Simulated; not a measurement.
`FCO[SiH2][SiH3]` + `CC(C)S` → `CC(C)S[SiH3]` + `FCO[SiH3]`  (cleavage of the Si–Si bond)

Isolated molecules relaxed with PBE0-D4/def2-TZVP; ΔE leaves out vibrations. CCSD(T)/CBS is the MP2 limit (def2-TZVPP, def2-QZVPP) plus CCSD(T) − MP2 in def2-TZVPP, frozen cores. Functionals use def2-TZVPP. Each species was taken in one conformer, which may not be the lowest.

| level | ΔE (eV) |
| --- | --- |
| ωB97M-V | -0.64 |
| SCS-MP2/def2-QZVPP | -0.72 |

Task: What does CCSD(T)/CBS give? (Best estimate.)

Result: the program gave: -0.63 eV. The listed levels differ from it by -0.01, -0.09 eV.

Largest T1 diagnostic among the species: 0.013.

From PBE to PBE0 (25 % exact exchange), in def2-TZVPP and without D4, ΔE moves by −0.05 eV.

CCSD(T)/CBS has its own doubt, a few kJ/mol and more with outer-core shells, so smaller differences from it don't rank the levels.

Wall-clock times of runs on species here: PBE0-D4/def2-TZVP vibrational analysis (2 runs), 93 s to 2 min each. They ran on 2 to 4 threads of Arm Neoverse V1 (where recorded). Some shared hosts; development build.
